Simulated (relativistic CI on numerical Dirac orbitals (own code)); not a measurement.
**Mt²⁺: what numerical and physical settings do to a radial Dirac CI calculation**

Reference input:

```
atom Mt  Z=109  charge=2  electrons=107
nucleus A=277  rms_radius_fm=6.0196
hamiltonian dirac-coulomb  breit=on  qed=on  c_scale=1
orbitals kli  potential=per-configuration
slater_scale 1
correlation none
mixing on
grid step=0.0125 r_max=107.9
scf mixing=0.4 start=green max_iterations=150 tolerance=2e-08 node_fill=0.05
configurations
  [Rn] 5f14 6d5 7s2
  [Rn] 5f14 6d6 7s
end
```

Computed lowest total energy -43801.93764 Ha, first excitation 2249.7 cm⁻¹, 27 SCF steps. Runs with settings changed; * marks those that are bad on purpose (the QED terms keep the true α when c is scaled):

```tsv
Changed	Outcome	Lowest level	ΔE (Ha)	First excitation (cm⁻¹)	SCF steps	Message
nuclear radius 5.4177 fm, start potential bare, iteration limit 30	not converged				30	SCF of 1s2 2s2 2p6 3s2 3p6 3d10 4s2 4p6 4d10 4f14 5s2 5p6 5d10 5f14 6s2 6p6 6d5 7s2 did not converge
Breit term off, speed of light × 1.25	converged	6d⁶7s ⁶D9/2	2450	5464.2	25	
SCF mixing 0.7, Breit term off, start potential bare	converged	6d⁶7s ⁶D9/2	-71.5	1888.1	34	
iteration limit 30, Breit term off	converged	6d⁶7s ⁶D9/2	-71.5	1888.1	27	
charge 1 *	refused				0	configuration [Rn] 5f14 6d5 7s2 has 107 electrons, the ion has 108
speed of light × 0.05 *	not converged				1	SCF of 1s2 2s2 2p6 3s2 3p6 3d10 4s2 4p6 4d10 4f14 5s2 5p6 5d10 5f14 6s2 6p6 6d5 7s2 stopped: an orbital could not be found
```

With so few configurations and no correlation the model can put configurations in the wrong order.
